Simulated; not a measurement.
Polarisability of the radium ion Ra2+, [Rn], at imaginary frequency. All-electron calculation, scalar-relativistic Kohn-Sham, LDA (Slater exchange, Perdew-Wang correlation), spin-polarised, spherical densities, finite nucleus; Fermi nuclear charge, rms radius 5.7211 fm. Program: a radial shooting solver on a logarithmic mesh with Libxc functionals. Response by self-consistent Sternheimer equations with the Hartree and adiabatic LDA kernel, the relativistic mass of each level held fixed and spin-orbit coupling left out.

w (hartree),alpha1(iw) (bohr^3),alpha2(iw) (bohr^5)
0.00266,13.76,68.04
0.0143,13.76,68.03
0.0360,13.73,67.93
0.0697,13.65,67.62
0.118,13.45,66.84
0.186,13.03,65.15
0.280,12.21,61.84
0.413,10.83,56.02
0.605,8.836,47.04
0.892,6.458,35.35
1.35,4.181,23.01
2.12,2.404,12.58
3.59,1.194,5.549
6.94,0.4519,1.807
17.5,0.1053,0.3291

Static values: alpha1 = 13.76 bohr^3 (2.040 angstrom^3; uncoupled 23.41), alpha2 = 68.04 bohr^5, alpha3 = 654.3 bohr^7. C6 = 123.3, C8 = 3178, triple-dipole C9 = 1211 atomic units. One-pole (London) frequency 4 C6 / (3 alpha1^2) = 0.868 hartree, against 1.061 for minus the highest occupied eigenvalue.

Timing: the run behind this needed 2.3 s of wall time on one thread (processor not recorded).
